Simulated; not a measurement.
The input (input.yaml):

```yaml
crystal:
  periodic: [false, false, false]
  atoms:
    - { symbol: Sn, position_ang: [-1.142136, -0.22855, 0.63724] }
    - { symbol: H, position_ang: [1.579403, 0.130168, 1.690022] }
    - { symbol: C, position_ang: [2.179853, 0.191075, 0.763165] }
    - { symbol: H, position_ang: [1.851454, -0.571946, 0.040435] }
    - { symbol: H, position_ang: [2.08221, 1.193823, 0.323264] }
    - { symbol: H, position_ang: [3.230165, 0.006897, 1.032983] }
    - { symbol: C, position_ang: [-0.956502, 1.532783, -0.660928] }
    - { symbol: H, position_ang: [-1.91099, 1.662979, -1.200546] }
    - { symbol: H, position_ang: [-0.760524, 2.449605, -0.083045] }
    - { symbol: H, position_ang: [-0.163685, 1.378286, -1.407847] }
    - { symbol: Cl, position_ang: [-0.623849, -1.786421, -1.131745] }
basis:
  gaussian: { orbitals: def2-SVP }
hamiltonian:
  xc: pbe0
  dispersion: d4
relax:
  f_tol: 0.03
  max_steps: 50
```

Launched with:

```bash
$ dft run input.yaml --threads 2 --pin off --max-ram 3072MiB --backend cpu --events-out ev --progress --plain --runs-dir out
```

Hardware: 2 threads of Intel(R) Xeon(R) 6975P-C (Granite Rapids), with other jobs on the host.

Roughly how long does this run take, and how much memory?

9.6 s, with a peak of 0.27 GiB, for 4 ionic steps.
